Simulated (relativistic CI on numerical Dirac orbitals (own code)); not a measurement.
Calculated at this level of theory: Dirac-Coulomb-Breit CI, orbitals from a KLI potential per configuration, model QED (radiative potential, 1s self-energy scaled to tabulated hydrogen-like ionisation energies), unscaled Slater integrals (own radial code, finite nucleus).

CI space (outside the closed core [Ar] 3d10): 4s2.4p6.4d6, 4s2.4p6.4d5.4f, 4s2.4p5.4d7, 4s.4p6.4d7, 4s2.4p5.4d6.4f, 4s.4p6.4d6.4f, 4s2.4p6.4d5.5s, 4s2.4p6.4d4.4f.5s, 4s2.4p6.4d5.5d, 4s.4p6.4d6.5s, 4s2.4p6.4d5.6s, 4p6.4d8, 4p5.4d9, 4p5.4d8.4f, 4s2.4p6.4d4.5s2, 4s2.4p6.4d3.4f.5s2, 4s2.4p5.4d4.4f.5s2, 4s.4p6.4d4.4f.5s2. Double excitations out of closed p, d and f shells are left out; levels of such configurations are missing from the list, as are those of other unlisted configurations, and high levels can miss mixing partners.

At this charge energies of transitions that change n are usually good to better than 1 %, and those within a shell (Δn = 0) to a few per cent.

Outline of the computed level scheme of Rn XLV. Lowest level of each configuration: 4s2.4p6.4d6 3F_4 at 0.000 eV; 4s2.4p5.4d7 5G°_6 at 247.076 eV; 4s2.4p6.4d5.4f 3H°_4 at 248.478 eV.

Some strong electric-dipole decays among the lowest 45 levels: 4s2.4p5.4d7 3P°_2 → 4s2.4p6.4d6 3P_2 (3.4e+10 s⁻¹); 4s2.4p5.4d7 3F°_4 → 4s2.4p6.4d6 3F_4 (3.1e+10 s⁻¹); 4s2.4p5.4d7 3G°_5 → 4s2.4p6.4d6 3F_4 (2.2e+10 s⁻¹); 4s2.4p5.4d7 3D°_3 → 4s2.4p6.4d6 3P_2 (8.6e+09 s⁻¹); 4s2.4p6.4d5.4f 3H°_5 → 4s2.4p6.4d6 3F_4 (5.7e+09 s⁻¹); 4s2.4p5.4d7 3G°_5 → 4s2.4p6.4d6 5D_4 (4.5e+09 s⁻¹).

LS names give the leading component of a level, which can be under half, so a name can repeat, a term be missing and a line seem to break the LS rules.

The calculation behind this took 7.1 s (wall time) on one thread of Intel Xeon 6975P-C (Granite Rapids). The host was shared, so the time is rough.
